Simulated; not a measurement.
Trend from Ac4+ to Lr4+: ionisation energy by Delta-SCF between NIST ground configurations, and size. All-electron calculation, Dirac Kohn-Sham, BLYP, spin-unpolarised, spherical densities, point nucleus; open shells are shared between the two j in proportion to 2j + 1. Program: a radial shooting solver on a logarithmic mesh with Libxc functionals.

species  configuration  configuration of the ion  IE (eV)  NIST (eV)    kind  outermost  <r> outermost (bohr)  r at 0.001 e/bohr^3 (bohr)
Ac4+          [Hg] 6p5                  [Hg] 6p4   58.620         55  theory      6p3/2                  1.93                        3.55
Th4+              [Rn]                  [Hg] 6p5   61.367         58  theory      6p3/2                  1.87                        3.52
Pa4+          [Rn] 5f1                      [Rn]   44.889       44.3  theory      6p3/2                  1.83                        3.49
U4+           [Rn] 5f2                  [Rn] 5f1   46.841         46  theory      6p3/2                  1.79                        3.45
Np4+          [Rn] 5f3                  [Rn] 5f2   48.691         48  theory      6p3/2                  1.76                        3.42
Pu4+          [Rn] 5f4                  [Rn] 5f3   50.454         49  theory      6p3/2                  1.72                        3.38
Am4+          [Rn] 5f5                  [Rn] 5f4   52.140         50  theory      6p3/2                  1.69                        3.35
Cm4+          [Rn] 5f6                  [Rn] 5f5   53.758         51  theory      6p3/2                  1.67                        3.31
Bk4+          [Rn] 5f7                  [Rn] 5f6   55.316         56  theory      6p3/2                  1.64                        3.28
Cf4+          [Rn] 5f8                  [Rn] 5f7   56.817         52  theory      6p3/2                  1.62                        3.25
Es4+          [Rn] 5f9                  [Rn] 5f8   58.267         54  theory      6p3/2                  1.59                        3.22
Fm4+         [Rn] 5f10                  [Rn] 5f9   59.668         55  theory      6p3/2                  1.57                        3.19
Md4+         [Rn] 5f11                 [Rn] 5f10   61.024         54  theory      6p3/2                  1.55                        3.16
No4+         [Rn] 5f12                 [Rn] 5f11   62.337         60  theory      6p3/2                  1.53                        3.13
Lr4+         [Rn] 5f13                 [Rn] 5f12   63.609         56  theory      6p3/2                  1.51                        3.11

Reference values: NIST Atomic Spectra Database (exp. = measured, semi-emp. = semi-empirical, theory = theoretical value adopted there). Spin polarisation and multiplet splitting are left out, so open shells lie too high by an amount that depends on their filling. Sharing an open shell by 2j + 1 raises it above the true ground level by a part of the spin-orbit splitting, which enters the differences from NIST.

Beside tabulated values, note that spin-unpolarised runs miss the spin-polarisation part of the exchange energy of open shells.

Time and hardware: 30 timed runs behind this needed 0.19 to 0.4 s of wall time each (median 0.25 s), on one thread (processor not recorded).
